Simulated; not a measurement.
Species: neutral chromium. Configuration: [Ar] 3d5 4s1. Calculated with a radial shooting solver on a logarithmic mesh with Libxc functionals: Dirac Kohn-Sham, PBE, spin-unpolarised, spherical densities, point nucleus; open shells fill j = l - 1/2 first.

Unscreened Slater integrals over Kohn-Sham orbitals (hartree). Large and small components are both included. Empty in this configuration: 4p1/2.

\begin{tabular}{lr}
integral & value \\ \hline
F0(3d5/2,3d5/2) & 0.63689 \\
F2(3d5/2,3d5/2) & 0.27538 \\
F4(3d5/2,3d5/2) & 0.16808 \\
F0(3d5/2,3d3/2) & 0.63910 \\
F2(3d5/2,3d3/2) & 0.27647 \\
G2(3d5/2,3d3/2) & 0.27634 \\
G4(3d5/2,3d3/2) & 0.16869 \\
F0(3d5/2,4s1/2) & 0.32929 \\
G2(3d5/2,4s1/2) & 0.056018 \\
F0(3d5/2,3p3/2) & 0.75712 \\
F2(3d5/2,3p3/2) & 0.33883 \\
G1(3d5/2,3p3/2) & 0.41915 \\
G3(3d5/2,3p3/2) & 0.24965 \\
F0(3d5/2,4p1/2) & 0.23119 \\
G3(3d5/2,4p1/2) & 0.019820 \\
F0(3d3/2,3d3/2) & 0.64132 \\
F2(3d3/2,3d3/2) & 0.27758 \\
F0(3d3/2,4s1/2) & 0.32967 \\
G2(3d3/2,4s1/2) & 0.055429 \\
F0(3d3/2,3p3/2) & 0.76019 \\
F2(3d3/2,3p3/2) & 0.34067 \\
G1(3d3/2,3p3/2) & 0.42146 \\
G3(3d3/2,3p3/2) & 0.25108 \\
F0(3d3/2,4p1/2) & 0.23134 \\
G1(3d3/2,4p1/2) & 0.028681 \\
F0(4s1/2,4s1/2) & 0.26361 \\
F0(4s1/2,3p3/2) & 0.34564 \\
G1(4s1/2,3p3/2) & 0.017253 \\
F0(4s1/2,4p1/2) & 0.20590 \\
G1(4s1/2,4p1/2) & 0.11814 \\
F0(3p3/2,3p3/2) & 0.93389 \\
F2(3p3/2,3p3/2) & 0.46611 \\
F0(3p3/2,4p1/2) & 0.23713 \\
G2(3p3/2,4p1/2) & 0.0062515 \\
F0(4p1/2,4p1/2) & 0.17446 \\
\end{tabular}

The calculation behind this took 0.18 s of wall time on one thread (processor not recorded).
